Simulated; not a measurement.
`[CH3][Al]([OH])[CH2]F` + `FBS` → `[CH3][AlH][OH]` + `FBSCF`  (redistribution)

Calculated with an electronic-structure code (gas phase, PBE0-D4/def2-TZVP geometries, no zero-point term in ΔE). CCSD(T)/CBS adds triple-zeta CCSD(T) − MP2 to the extrapolated MP2 energy (def2 sets, frozen cores). This one scheme is used for every species. Functionals use def2-TZVPP. B3LYP here is the variant with VWN-RPA as its local correlation; programs differ in this. Each species was taken in one conformer, which may not be the lowest.

| level | ΔE (eV) |
| --- | --- |
| B3LYP-D4 | 0.24 |
| PBE | 0.22 |
| CCSD(T)/def2-TZVPP | 0.23 |
| CCSD/CBS(def2) | 0.26 |

(1) What does CCSD(T)/CBS give? (Best estimate.)

Largest T1 diagnostic among the species: 0.014.

Results:

(1) The calculation gave: +0.24 eV. The listed levels differ from it by 0.00, -0.02, -0.01, 0.02 eV.

CCSD(T)/CBS has its own doubt, a few kJ/mol and more with outer-core shells, so smaller differences from it don't rank the levels.

Wall times of runs on species here: PBE0-D4/def2-TZVP vibrational analysis (3 runs), 15 s to 2.3 min each. They ran on 2 threads of Arm Neoverse V1 (where recorded). Some shared hosts; development build.
